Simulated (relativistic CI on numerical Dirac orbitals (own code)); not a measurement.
## One change at a time: Cn⁵¹⁺

Base calculation: Dirac-Coulomb-Breit CI, orbitals from a KLI potential per configuration, a model potential for QED, unscaled Slater integrals.

Configuration list (outside the closed core [Kr]): 4d¹⁰4f¹⁴5s, 4d¹⁰4f¹⁴5p, 4d¹⁰4f¹⁴5d, 4d¹⁰4f¹³5s², 4d¹⁰4f¹⁴5f, 4d¹⁰4f¹⁴5g, 4d¹⁰4f¹²5s5p², 4d¹⁰4f¹³5s5p, 4d¹⁰4f¹³5p², 4d¹⁰4f¹²5s²5p, 4d¹⁰4f¹²5s5d², 4d⁹4f¹⁴5s², 4d¹⁰4f¹³5p5d, 4d¹⁰4f¹⁴6s, 4d¹⁰4f¹³5s5d, 4d¹⁰4f¹²5s²5d. Levels of other configurations are missing.

Variants: (1) P86 correlation estimate; (2) Breit term removed. Shifts of the energy above 4d¹⁰4f¹⁴5s ²S1/2, in eV, for the lowest level and the first level of each name with at least 55 % of one term (blank where a level changes its place among those of its configuration and J or its character, or is not in the variant):

```csv
Level,Base,Δ(1),Δ(2)
4d¹⁰4f¹⁴5s ²S1/2,0.000,0.000,0.000
4d¹⁰4f¹⁴5p ²P°1/2,114.097,+0.306,-1.933
4d¹⁰4f¹⁴5p ²P°3/2,393.840,+0.306,+0.928
4d¹⁰4f¹³5s² ²F°7/2,396.129,+1.349,-2.361
4d¹⁰4f¹³5s² ²F°5/2,433.773,+1.349,-1.403
4d¹⁰4f¹³5s5p ⁴G5/2,535.454,+1.639,-3.289
4d¹⁰4f¹⁴5d ²D3/2,564.812,+0.582,+1.425
4d¹⁰4f¹⁴5d ²D5/2,612.378,+0.575,+2.092
4d¹⁰4f¹³5s5p ⁴G11/2,779.438,+1.640,-1.282
4d¹⁰4f¹³5s5p ²D3/2,781.634,+1.640,-1.473
4d¹⁰4f¹³5s5p ⁴D1/2,815.417,+1.640,-0.545
4d¹⁰4f¹³5s5p ⁴D3/2,817.792,+1.640,-0.510
4d¹⁰4f¹⁴5f ²F°5/2,819.396,+0.996,+2.629
4d¹⁰4f¹⁴5f ²F°7/2,832.860,+0.996,+2.989
4d¹⁰4f¹³5s5p ²F5/2,835.439,+1.640,-0.436
4d¹⁰4f¹³5p² ²H°11/2,901.813,+1.898,-3.051
4d¹⁰4f¹³5p² ²P°3/2,901.931,+1.898,-3.329
4d¹⁰4f¹³5p² ²D°5/2,903.353,+1.898,-3.311
4d¹⁰4f¹³5p² ²G°9/2,905.996,+1.898,-3.154
4d¹⁰4f¹²5s²5p ⁴G°11/2,906.318,+2.768,-6.510
4d⁹4f¹⁴5s² ²D5/2,928.529,+1.462,-0.150
4d¹⁰4f¹²5s²5p ²P°1/2,931.671,+2.768,-7.542
```

At this charge energies of transitions that change n are usually good to better than 1 %, and those within a shell (Δn = 0) to a few per cent.

Ionisation energy from the two ground configurations alone: base 2568.36 eV; P86 correlation estimate 2569.28 eV; Breit term removed 2571.8 eV.

LS names give the leading component of a level, which can be under half, so a name can repeat, a term be missing and a line seem to break the LS rules.

Time and hardware: 3 timed runs behind this took 1.6 to 1.9 s of wall time each, on one thread (processor not recorded).
